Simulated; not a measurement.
```yaml
crystal:
  periodic: [false, false, false]
  atoms:
    - {symbol: C, position_ang: [-0.482195, 0.200677, 1.452134]}
    - {symbol: C, position_ang: [-0.057666, -0.873833, 0.467079]}
    - {symbol: C, position_ang: [1.423097, -0.783628, 0.145477]}
    - {symbol: O, position_ang: [-0.839709, -0.839904, -0.699422]}
    - {symbol: Zn, position_ang: [-0.892587, 0.569161, -1.769327]}
    - {symbol: O, position_ang: [-0.947241, 1.853307, -2.982772]}
    - {symbol: H, position_ang: [-0.272118, 1.196562, 1.039960]}
    - {symbol: H, position_ang: [-1.552841, 0.130487, 1.653553]}
    - {symbol: H, position_ang: [0.056046, 0.116448, 2.399952]}
    - {symbol: H, position_ang: [-0.249161, -1.854095, 0.927629]}
    - {symbol: H, position_ang: [1.658759, 0.196683, -0.288658]}
    - {symbol: H, position_ang: [2.038710, -0.905316, 1.040746]}
    - {symbol: H, position_ang: [1.703128, -1.553535, -0.575769]}
    - {symbol: H, position_ang: [-1.586212, 2.546995, -2.810579]}
basis:
  gaussian: {orbitals: aug-cc-pVDZ}
hamiltonian: {xc: {name: HF}}
correlation: {method: mp2, frozen_orbitals: {C: 9}}
output: {forces: true}
```

```sh
$ dft run in.yaml --threads 4 --pin off --events-out ev --progress --plain --max-ram 11315MiB
```

It prints (some lines left out):

```
Functional definition: HF
Error: "frozen_orbitals" has no count for O
```

**Question.** Something in this input is off. What?

**Answer.** Frozen orbitals are typed for one element alone, and the program wants a count for each. The program refused the input.
